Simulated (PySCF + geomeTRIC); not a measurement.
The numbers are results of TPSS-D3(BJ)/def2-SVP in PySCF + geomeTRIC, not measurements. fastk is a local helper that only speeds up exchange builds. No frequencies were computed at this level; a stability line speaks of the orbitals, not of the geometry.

```python
import json, numpy as np
from pyscf import gto, dft
from fastk import lowrank_exchange
atoms = """
Zr     0.062037    -0.022816    -0.032360
F      1.305612     1.280831     0.341301
F      0.443022    -1.644090     0.749891
F     -0.349207    -0.151423    -1.821196
Cl    -1.829402     0.672820     0.954308
"""
def scf(charge, spin, dm0=None):
    mol = gto.M(atom=atoms, basis='def2-svp', ecp={'Zr': 'def2-svp'}, charge=charge, spin=spin, verbose=3, max_memory=3780)
    mf = dft.KS(mol, xc='tpss').density_fit(auxbasis="def2-universal-jkfit")
    mf.disp = 'd3bj'
    mf.grids.level = 3
    mf.conv_tol = 1e-8
    mf.max_cycle = 120
    mf.level_shift = 0.25
    mf.kernel(dm0)
    if not mf.converged:
        mf = mf.newton().run(mf.mo_coeff, mf.mo_occ).undo_soscf()
    return mf
mf = scf(0, 0)
from pyscf.geomopt.geometric_solver import kernel as optimize
path = []
done, mol = optimize(mf, maxsteps=120, assert_convergence=False, callback=lambda env: path.append((env["energy"], bool(env["g_scanner"].converged))))
res = dict(converged=bool(done and path[-1][1]), energy=path[-1][0], path=[e for e, c in path], xyz=mol.atom_coords(unit="Angstrom").tolist(), nao=mol.nao)
json.dump(res, open("result.json", "w"))
```

Output:

```
converged SCF energy = -806.775386479712
Geometry optimization cycle 1
converged SCF energy = -806.775386478875
cycle 1: E = -806.775386479  dE = -806.775  norm(grad) = 0.0929413
Geometry optimization cycle 2
converged SCF energy = -806.787484466008
cycle 2: E = -806.787484466  dE = -0.012098  norm(grad) = 0.0307638
Geometry optimization cycle 3
converged SCF energy = -806.789406822787
cycle 3: E = -806.789406823  dE = -0.00192236  norm(grad) = 0.00742272
Geometry optimization cycle 4
converged SCF energy = -806.789722705574
cycle 4: E = -806.789722706  dE = -0.000315883  norm(grad) = 0.00440426
Geometry optimization cycle 5
converged SCF energy = -806.789792107806
cycle 5: E = -806.789792108  dE = -6.94022e-05  norm(grad) = 0.00226637
Geometry optimization cycle 6
converged SCF energy = -806.789801942586
cycle 6: E = -806.789801943  dE = -9.83478e-06  norm(grad) = 0.000350374
Geometry optimization cycle 7
converged SCF energy = -806.789802618584
cycle 7: E = -806.789802619  dE = -6.75998e-07  norm(grad) = 0.000422238
<class 'geometric.internal.Distance'> : 4
<class 'geometric.internal.Angle'> : 6
<class 'geometric.internal.TranslationX'> : 1
<class 'geometric.internal.TranslationY'> : 1
<class 'geometric.internal.TranslationZ'> : 1
<class 'geometric.internal.RotationA'> : 1
<class 'geometric.internal.RotationB'> : 1
<class 'geometric.internal.RotationC'> : 1
Step    0 : Gradient = 4.156e-02/4.728e-02 (rms/max) Energy = -806.7753864789
Step    1 : Displace = 1.001e-01/1.490e-01 (rms/max) Trust = 1.000e-01 (=) Grad = 1.376e-02/1.747e-02 (rms/max) E (change) = -806.7874844660 (-1.210e-02) Quality = 0.586
Step    2 : Displace = 2.850e-02/3.581e-02 (rms/max) Trust = 1.000e-01 (=) Grad = 3.320e-03/3.898e-03 (rms/max) E (change) = -806.7894068228 (-1.922e-03) Quality = 1.272
Step    3 : Displace = 2.171e-02/2.419e-02 (rms/max) Trust = 1.414e-01 (+) Grad = 1.970e-03/3.425e-03 (rms/max) E (change) = -806.7897227056 (-3.159e-04) Quality = 1.155
Step    4 : Displace = 1.236e-02/1.374e-02 (rms/max) Trust = 2.000e-01 (+) Grad = 1.014e-03/1.238e-03 (rms/max) E (change) = -806.7897921078 (-6.940e-05) Quality = 1.138
Step    5 : Displace = 5.588e-03/7.231e-03 (rms/max) Trust = 2.828e-01 (+) Grad = 1.567e-04/1.856e-04 (rms/max) E (change) = -806.7898019426 (-9.835e-06) Quality = 0.670
Step    6 : Displace = 9.490e-04/1.147e-03 (rms/max) Trust = 2.828e-01 (=) Grad = 1.888e-04/2.391e-04 (rms/max) E (change) = -806.7898026186 (-6.760e-07) Quality = 0.296
Converged! =D
```

Cost: very roughly 2.1 core-minutes.
